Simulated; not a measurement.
Xe2+, 52 electrons, occupied as [Kr] 4d9 5s2 5p4 4f1 (not the ground configuration). Calculated with a radial shooting solver on a logarithmic mesh with Libxc functionals: Dirac Kohn-Sham, OLYP, spin-unpolarised, spherical densities, point nucleus; open shells fill j = l - 1/2 first.

Normalised radial functions P(r) = r R(r) (large component), r in bohr:

r	4f5/2
0.001937	0.0000
0.002583	0.0000
0.003473	0.0000
0.004632	0.0000
0.006228	0.0000
0.008373	0.0000
0.01117	0.0000
0.01501	0.0000
0.02019	0.0001
0.02692	0.0002
0.0362	0.0006
0.04867	0.0017
0.06491	0.0045
0.08727	0.0114
0.1164	0.0263
0.1565	0.0576
0.2104	0.1152
0.2806	0.2046
0.3773	0.3288
0.5073	0.4661
0.6766	0.5766
0.9096	0.6320
1.223	0.6239
1.631	0.5792
2.193	0.5032
2.925	0.4015
3.933	0.2985
5.287	0.1903
7.052	0.0922
9.481	0.0277

4f5/2: eigenvalue -8.086 eV, 0 radial nodes, <r> = 2.20 bohr, 90 % of the charge inside 4.23 bohr.

Run time: the run behind this took 0.2 s of wall time on one thread (processor not recorded).
